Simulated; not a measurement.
Mt33+, configuration [Xe] 4f14 5d(3/2: 4, 5/2: 4). All-electron calculation, Dirac Kohn-Sham, BLYP, spin-unpolarised, spherical densities, finite nucleus; Fermi nuclear charge, rms radius 6.02 fm (estimated from 0.836 A^(1/3) + 0.57 fm). Program: a radial shooting solver on a logarithmic mesh with Libxc functionals.

Normalised radial functions P(r) = r R(r) (large component), r in bohr:

```
   r/bohr * 5p1/2, o 5d3/2 (the largest magnitude, 1.73, reaches the edge; | marks zero, & curves that meet)
0.0005255                             o*
 0.000784                             o*
  0.00116                             o*
 0.001717                             o *
 0.002541                             o  *
 0.003761                             o   *
 0.005566                             o    *
 0.008237                             o      *
  0.01229                             |o      *
  0.01819                             | o      *
  0.02691                             |   o *
  0.03983                            *|       o
  0.05895                   *         |          o
  0.08724                   *         |        o
   0.1291                          o  |    *
   0.1926              o              |                *
    0.285                       o  *  |
   0.4218  *                          |                  o
   0.6243          *                  |                      o
   0.9239                         *   |       o
    1.367                             *o
```

5p1/2: eigenvalue -1481.3 eV, 3 radial nodes at r = 0.0380, 0.117, 0.275 bohr, <r> = 0.469 bohr, 90 % of the charge inside 0.660 bohr. 5d3/2: eigenvalue -1127.1 eV, 2 radial nodes at r = 0.120, 0.315 bohr, <r> = 0.551 bohr, 90 % of the charge inside 0.782 bohr.

Run time: the calculation behind this took 0.18 s of wall time on one thread (processor not recorded).
